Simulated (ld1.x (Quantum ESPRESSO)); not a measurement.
## Cutoff test, Pa, PAW

| Item | Value |
| --- | --- |
| Element | protactinium (Pa) |
| Generator | ld1.x (Quantum ESPRESSO) 7.5 |
| Type | PAW |
| Functional | PBE |
| Relativity | scalar-relativistic |
| Frozen core | [Xe] 4f14 5d10 |
| Valence charge | 13 |
| Reference configuration | 5f2 6s2 6p6 6d0 7s0 7p0 (charge +3) |
| Partial waves | 6s (bound): rcut 2.00, rcutus 2.50 bohr; 7s (bound, empty): rcut 2.00, rcutus 2.50 bohr; 6p (bound): rcut 2.50, rcutus 3.30 bohr; 7p (bound, empty): rcut 2.50, rcutus 3.30 bohr; 6d (bound, empty): rcut 3.65, rcutus 3.95 bohr; 6d channel at -1.25 Ry: rcut 3.65, rcutus 3.95 bohr; 5f (bound): rcut 1.10, rcutus 1.50 bohr; 5f channel at -1.2 Ry: rcut 1.10, rcutus 1.50 bohr |
| Local potential | all-electron potential smoothed inside 3.76 bohr (lloc = -1) |
| Core correction | a·sin(br)/r model core, default radius (core density twice the valence density) |
| Augmentation charge | BESSEL, radius 1.15 bohr |

The pseudo-atom Hamiltonian at the reference potential is diagonalised in spherical Bessel functions j_l(qr) that vanish at 20 bohr, with q² up to the cutoff. All-electron valence levels (Ry): 6s -4.9900, 7s -1.5743, 6p -3.2529, 7p -1.1551, 6d -1.6107, 5f -1.7836.

Question: How do the lowest levels (Ry) of each channel move with the cutoff, and are there ghosts?

Answer:

```tsv
cutoff (Ry)	s #1	s #2	p #1	p #2	p #3	d #1	f #1	f #2	Σ f·Δε (mRy)
8	-4.9870	-1.5167	-3.2523	-1.1547	-0.5874	-1.6104	-0.8033	-0.4436	1970.3
15	-4.9898	-1.5733	-3.2528	-1.1550	-0.5880	-1.6106	-0.8548	-0.4604	1858.8
21	-4.9900	-1.5742	-3.2529	-1.1550	-0.5880	-1.6107	-0.9315	-0.4875	1704.6
35	-4.9901	-1.5743	-3.2529	-1.1550	-0.5880	-1.6107	-1.5763	-0.6268	414.9
45	-4.9901	-1.5743	-3.2529	-1.1550	-0.5880	-1.6107	-1.7513	-0.6449	64.8
60	-4.9901	-1.5743	-3.2529	-1.1550	-0.5880	-1.6107	-1.7820	-0.6477	3.5
80	-4.9901	-1.5743	-3.2529	-1.1550	-0.5880	-1.6107	-1.7829	-0.6478	1.7
110	-4.9901	-1.5743	-3.2529	-1.1550	-0.5880	-1.6107	-1.7836	-0.6478	0.3
400	-4.9901	-1.5743	-3.2529	-1.1550	-0.5880	-1.6107	-1.7837	-0.6478	0.0
```

Result: no extra level below or beside the all-electron valence levels (s, p, d, f tested); 10 mRy is reached at 55 Ry and 1 mRy at 90 Ry.

Test run stopped at test 3 of 7 (negative rho), 1 before it not solved.

Time and hardware: the run behind this needed 2.4 s on one thread (processor not recorded).
